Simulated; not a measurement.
Exchange energies: the exact (Fock) value of the Kohn-Sham orbitals and density-functional approximations, in hartree. Species: Hs+ [Rn] 5f14 6d5 7s2; H 1s1; Ba+ [Xe] 6s1; Mo+ [Kr] 4d5. Calculated with a radial shooting solver on a logarithmic mesh with Libxc functionals: non-relativistic Kohn-Sham, exchange-only PBE, spin-polarised, spherical densities, point nucleus. Every spin shell is full or empty, so the densities are truly spherical. Functionals are evaluated on that one density, not self-consistently.

\begin{tabular}{lrrrr}
functional & Hs+ & H & Ba+ & Mo+ \\ \hline
exact & -561.048 & -0.305509 & -188.926 & -119.634 \\
LDA & -542.41 & -0.26281 & -180.14 & -113.41 \\
revPBE & -559.53 & -0.30532 & -188.36 & -119.33 \\
PW91 & -561.18 & -0.30175 & -188.91 & -119.65 \\
PW86 & -558.29 & -0.30635 & -188.47 & -119.54 \\
WC & -557.93 & -0.29460 & -187.38 & -118.54 \\
AM05 & -543.24 & -0.27268 & -180.70 & -113.88 \\
SOGGA & -552.05 & -0.28680 & -184.77 & -116.75 \\
B86b & -560.85 & -0.30374 & -188.90 & -119.67 \\
G96 & -563.67 & -0.30551 & -189.60 & -120.05 \\
revTPSS & -556.07 & -0.30626 & -187.15 & -118.60 \\
SCAN & -560.84 & -0.30638 & -189.17 & -119.90 \\
r2SCAN & -559.62 & -0.30638 & -188.66 & -119.57 \\
TASK & -551.94 & -0.30638 & -184.75 & -116.84 \\
MVS & -561.13 & -0.30647 & -189.01 & -119.70 \\
\end{tabular}

Cost: 4 timed runs behind this needed 0.05 to 0.33 s of wall time each, on one thread of Arm Neoverse V2. The hosts were shared with other jobs.
